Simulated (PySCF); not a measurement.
PySCF input:

```python
from pyscf import gto, scf, dft

mol = gto.M(
    atom='''
    Si    0.80197483   -0.19760247    0.60595417
    H     2.06331240   -0.51011346   -0.15628702
    Cl   -0.78182117    0.19273812   -0.48982772
    ''',
    basis='def2-tzvpd',
    charge=1,
    spin=1,
    verbose=4,
)

mf = dft.UKS(mol, xc='mn15').density_fit(auxbasis='def2-universal-jkfit')
mf.grids.level = 4
mf.conv_tol = 1e-9
mf.max_cycle = 100
mf.max_memory = 1500
mf.kernel()
if not mf.converged:
    mf = mf.newton()
    mf.kernel(mf.make_rdm1())
for _ in range(2):
    mo, _, stable, _ = mf.stability(return_status=True)
    if stable:
        break
    mf.kernel(mf.make_rdm1(mo, mf.mo_occ))
mf.analyze()
```

Question: What final total energy does it print?

Answer: -749.76026 Eh (MN15/def2-TZVPD).
